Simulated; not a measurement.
Reactions of C₂H₇ClSi₂, SMILES `[SiH3]C=C[SiH2]Cl`.

Gas-phase electronic energies from the program, PBE0-D4/def2-TZVP geometries. CBS: MP2 limit from def2 TZ/QZ plus the TZ coupled-cluster correction, frozen cores. This one scheme is used for every species. Double bonds are as drawn, so ΔE can hold a change between cis and trans. Functionals use def2-TZVPP. B3LYP here is the variant with VWN-RPA as its local correlation; programs differ in this. def2 core potentials past Kr. For Ga, I, Mg outer-core shells are correlated without core-valence functions, which leaves a few kJ/mol of doubt a bond. Scalar relativity is left out up to krypton. One conformer a species, not always the lowest. Close contacts that the SMILES don't draw, and that count in the energies: H···Si 1.62 Å in `C[Si@H]1[SiH2][C@H]1Cl`; Ga···S 2.62 Å in `S[CH2][GaH2]`; Ga···Cl 2.78 Å in `Cl[SiH2][CH2][GaH2]`.

```json
{"reaction": "`[SiH3]/C=C\\[SiH2]Cl` + `BNC` → `BN(C)[SiH2]Cl` + `C=C[SiH3]`", "B3LYP-D4 (eV)": "-0.52"}
{"reaction": "`[SiH3]/C=C\\[SiH2]Cl` + `[CH3][Al]([OH])[OH]` → `[CH3][Al]([OH])[O][SiH3]` + `C=C[SiH2]Cl`", "B3LYP-D4 (eV)": "-1.27"}
{"reaction": "`[SiH3]/C=C\\[SiH2]Cl` + `[OH][Mg][N]([SiH3])[SiH3]` → `[SiH3][O][Mg][N]([SiH3])[SiH3]` + `C=C[SiH2]Cl`", "B3LYP-D4 (eV)": "-1.34"}
{"reaction": "`[SiH3]/C=C\\[SiH2]Cl` → `C[Si@H]1[SiH2][C@H]1Cl`", "B3LYP-D4 (eV)": "1.82"}
{"reaction": "`[SiH3]/C=C\\[SiH2]Cl` + HI → `[SiH3]/C=C/I` + `[SiH3]Cl`", "B3LYP-D4 (eV)": "0.35"}
{"reaction": "`[SiH3]/C=C\\[SiH2]Cl` + NH₃ → `N/C=C/[SiH2]Cl` + SiH₄", "B3LYP-D4 (eV)": "0.03"}
{"reaction": "`[SiH3]/C=C\\[SiH2]Cl` + CH₄ → `C[SiH2]/C=C/[SiH3]` + HCl", "B3LYP-D4 (eV)": "1.02"}
{"reaction": "`[SiH3]/C=C\\[SiH2]Cl` + CH₄ → `C[SiH3]` + `C=C[SiH2]Cl`", "B3LYP-D4 (eV)": "0.00"}
{"reaction": "`[SiH3]/C=C\\[SiH2]Cl` → `[SiH3]/C=C/Cl` + `[SiH2]`", "B3LYP-D4 (eV)": "3.80"}
{"reaction": "`[SiH3]/C=C\\[SiH2]Cl` + `S[CH2][GaH2]` → `Cl[SiH2][CH2][GaH2]` + `[SiH3]/C=C\\S`", "B3LYP-D4 (eV)": "-0.43"}
```

(1) Give the CCSD(T)/CBS values in the same order. (An estimate is asked.)

Largest T1 diagnostic: 0.014, for `[SiH2]`.

Results:

(1) The calculation gave: -0.57, -1.27, -1.41, 1.80, 0.32, 0.17, 0.99, -0.04, 3.88, -0.41 eV.

Wall-clock times of runs on species here (2 to 15 atoms): PBE0-D4/def2-TZVPP single point (25 runs), 0.2 to 4.9 s each on 2 to 4 threads, plus one NVIDIA H100 GPU for one of the runs; PBE0-D4/def2-TZVP vibrational analysis (20 runs), 0.9 s to 3.1 min each on 2 to 4 threads, plus one NVIDIA H100 GPU for one of the runs. They ran on various AMD EPYC, Arm Neoverse and Intel Xeon processors (where recorded). Some hosts and some GPUs were shared with other jobs. The program was a development build.
